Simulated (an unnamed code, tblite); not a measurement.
Species of one formula, C$_{4}$H$_{9}$CuS (singlet), each relaxed with PBE-D4/def2-SVP in the unnamed code.

The xTB rows come from tblite. Correlated methods freeze 18 core orbitals.

Run but left out: HF/STO-3G, HF/def2-TZVP, BHLYP-D4/def2-TZVP (A: restricted singlet, unstable in another Hartree–Fock run and untested here); HF/def2-SVP, MP2/def2-SVP, CCSD/def2-SVP, CCSD(T)/def2-SVP (A: restricted singlet, unstable towards broken spin symmetry).

A: The restricted singlet is unstable towards broken spin symmetry in Hartree–Fock (as tested in another run); at PBE-D4/def2-SVP, PBE-D4/def2-TZVP, revPBE-D4/def2-TZVP, r2SCAN-D4/def2-TZVP and others this wasn't settled.

Other spin states weren't relaxed.

A: Cu(SMe2)(vinyl) (C4H9CuS)

B: Cu(THT)H (C₄H₉CuS)

Estimate their order by electronic energy at PBE0-D4/def2-TZVP, counted from the lowest.

B (0.0) < A (90.1), in kJ/mol.

Do the other levels pick the same lowest one?

All that were run do. Energies above each level's lowest (kJ/mol):

```json
{"level": "GFN1-xTB", "A": "240.7", "B": "0.0"}
{"level": "GFN2-xTB", "A": "293.0", "B": "0.0"}
{"level": "PBE-D4/def2-SVP", "A": "83.0", "B": "0.0"}
{"level": "PBE-D4/def2-TZVP", "A": "75.0", "B": "0.0"}
{"level": "revPBE-D4/def2-TZVP", "A": "79.6", "B": "0.0"}
{"level": "r2SCAN-D4/def2-TZVP", "A": "73.8", "B": "0.0"}
{"level": "PBE0-D4/def2-SVP", "A": "97.2", "B": "0.0"}
{"level": "PBE0-D4/def2-TZVP", "A": "90.1", "B": "0.0"}
{"level": "r2SCAN0-D4/def2-TZVP", "A": "87.0", "B": "0.0"}
{"level": "MP2/def2-TZVP", "A": "65.8", "B": "0.0"}
```
Point groups (tolerance 0.1 Å): A not assigned, B not assigned.

Run times (inputs of 15 atoms), wall time on Arm Neoverse V1: r2SCAN0-D4/def2-TZVP single point in the unnamed code (2 runs), 10 to 11 s each on 4 threads. The hosts were shared with other jobs. The unnamed code was a development build.
